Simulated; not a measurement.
Values are calculated unless marked as measured or tabulated.
Removal energies from the radon ion Rn8+, [Xe] 4f14 5d10, by Delta-SCF beside the eigenvalue of the level emptied. Level of theory: scalar-relativistic Kohn-Sham, BLYP, spin-polarised, spherical densities, finite nucleus; Fermi nuclear charge, rms radius of each element as measured or else 0.836 A^(1/3) + 0.57 fm (a radial shooting solver on a logarithmic mesh with Libxc functionals). Open shells are filled with parallel spins first.

\begin{tabular}{lrrr}
removed from & final configuration & Delta-SCF (eV) & -eigenvalue (eV) \\ \hline
5d & [Xe] 4f14 5d9 & 156.37 & 146.38 \\
5p & [Kr] 4d10 4f14 5s2 5p5 5d10 & 240.82 & 229.55 \\
5s & [Kr] 4d10 4f14 5s1 5p6 5d10 & 316.00 & 303.80 \\
4f & [Xe] 4f13 5d10 & 339.87 & 320.39 \\
\end{tabular}

Cost: 5 timed runs behind this needed 0.28 to 0.29 s of wall time each (median 0.29 s), on one thread (processor not recorded).
